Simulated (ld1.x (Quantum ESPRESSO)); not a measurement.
# Building the PAW potential for I (LDA (PZ), scalar-relativistic).

ld1.x (Quantum ESPRESSO) 7.5 input, shortened:

```
&input
   title='I', zed=53., rel=1, dft='PZ', iswitch=3,
   config='[Kr] 4d10 5s2 5p4'
 /
 &inputp
   pseudotype=3, lpaw=.true., tm=.true., lloc=-1, rcloc=0.80,
   nlcc=.true., new_core_ps=.true., rcore=1.05,
   which_augfun='PSQ', rmatch_augfun_nc=.true.
 /
6
5S  1  0   2.00   0.00  1.20  1.30  0.0
5S  1  0   0.00  -0.55  1.20  1.30  0.0
5P  2  1   4.00   0.00  1.50  1.75  0.0
5P  2  1   0.00   1.10  1.50  1.75  0.0
4D  3  2  10.00   0.00  0.95  1.05  0.0
4D  3  2   0.00  -3.65  0.95  1.05  0.0
 &test
   configts(1)='4d10 5s2 5p4'
 /
```

All-electron outer shells of the reference configuration (LDA (PZ), scalar-relativistic, ld1.x):

```csv
shell,level (eV),outermost node (bohr),outermost maximum (bohr)
4s,-189.74,0.37,0.68
4p,-136.91,0.37,0.72
4d,-59.88,0.35,0.78
5s,-26.52,0.88,1.68
5p,-15.54,0.96,1.97
```

Task: Does this generation succeed?

Result: No. ld1.x (Quantum ESPRESSO) 7.5 stopped with "run_pseudo: Errors in PS-KS equation": the pseudo-atom solver did not find the valence states with the expected number of nodes, which is the usual sign of a ghost state. Before that it printed "Warning: n=1, l=0 expected 0 nodes, found 1".

The run behind this lasted 0.78 s of wall time on one thread (processor not recorded).
